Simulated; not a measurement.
Reaction (ligand exchange at the Si–O bond): `[OH][GaH][O][SiH3]` + `OC(O)=S` → `OC(=S)O[SiH3]` + `[OH][GaH][OH]`

Gas-phase electronic energies from the program, PBE0-D4/def2-TZVP geometries. CCSD(T)/CBS is the MP2 limit (def2-TZVPP, def2-QZVPP) plus CCSD(T) − MP2 in def2-TZVPP, frozen cores. Functionals use def2-TZVPP. B3LYP here is the variant with VWN-RPA as its local correlation; programs differ in this. For Ga outer-core shells are correlated without core-valence functions, which leaves a few kJ/mol of doubt a bond. Scalar relativity is left out up to krypton. One conformer a species, not always the lowest.

| level | ΔE (kcal/mol) | difference from CCSD(T)/CBS |
| --- | --- | --- |
| PBE-D4 | 0.9 | -0.6 |
| r2SCAN-D4 | 1.9 | 0.4 |
| PBE0-D4 | 1.6 | 0.1 |
| B3LYP-D4 | 2.1 | 0.6 |
| ωB97X-V | 1.9 | 0.4 |
| ωB97M-V | 1.7 | 0.2 |
| B2PLYP | 2.2 | 0.7 |
| PBE | 1.2 | -0.3 |
| r2SCAN | 2.0 | 0.5 |
| PBE0 | 1.9 | 0.4 |
| B3LYP | 2.7 | 1.2 |
| HF/def2-TZVPP | 4.7 | 3.2 |
| MP2/def2-TZVPP | 1.4 | -0.1 |
| SCS-MP2/def2-TZVPP | 2.1 | 0.6 |
| CCSD/def2-TZVPP | 2.4 | 0.9 |
| CCSD(T)/def2-TZVPP | 1.9 | 0.4 |
| HF/def2-QZVPP | 4.8 | 3.3 |
| MP2/def2-QZVPP | 1.2 | -0.3 |
| SCS-MP2/def2-QZVPP | 1.9 | 0.4 |
| HF/CBS(def2) | 4.8 | 3.3 |
| MP2/CBS(def2) | 1.0 | -0.5 |
| CCSD/CBS(def2) | 2.0 | 0.5 |
| CCSD(T)/CBS | 1.5 | 0 |

Largest T1 diagnostic among the species: 0.016.

In def2-TZVPP, CCSD(T) changes the Hartree–Fock value by −2.7 kcal/mol (the triples alone add −0.5 kcal/mol) and MP2 changes it by −3.2 kcal/mol.

CCSD(T)/CBS has its own doubt, a few kJ/mol and more with outer-core shells, so smaller differences from it don't rank the levels.

Wall times of runs on species here (6 to 9 atoms): PBE-D4/def2-TZVPP single point (4 runs), 1 to 2.6 s each; B3LYP-D4/def2-TZVPP single point (4 runs), 1.4 to 4.6 s each; B97M-V/def2-TZVPP single point (3 runs), 2.6 to 3.2 s each; wB97M-V/def2-TZVPP single point (4 runs), 3.6 to 12 s each; PBE0-D4/def2-TZVP relaxation (4 runs), 9 to 32 s each; PBE0-D4/def2-TZVP vibrational analysis (3 runs), 31 to 53 s each. They ran on 2 to 4 threads of various Arm Neoverse and Intel Xeon processors. The hosts were shared, and the program was a development build.
